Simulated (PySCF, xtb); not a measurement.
CH₅NSZn, SMILES C[S][Zn][NH2]. Other conformers were not sampled.

Harmonic wavenumbers (cm⁻¹) from xtb with GFN2-xTB at its own minimum, in rising order: 40, 62, 89, 123, 151, 272, 444, 605, 608, 714, 942, 954, 1316, 1447, 1456, 1526, 3030, 3037, 3044, 3419, 3437.

Problem. What does ωB97X-D3(BJ)/def2-SVP (PySCF) give at its own minimum? (The exact figures need the calculation; the answer reports its results.)

Solution. 93, 107, 125, 144, 190, 238, 399, 694, 707, 746, 968, 985, 1360, 1470, 1473, 1543, 3075, 3178, 3184, 3611, 3700. Paired by order, the mean absolute difference is 68 cm⁻¹ and the zero-point energies are 38.2 and 40.0 kcal/mol.
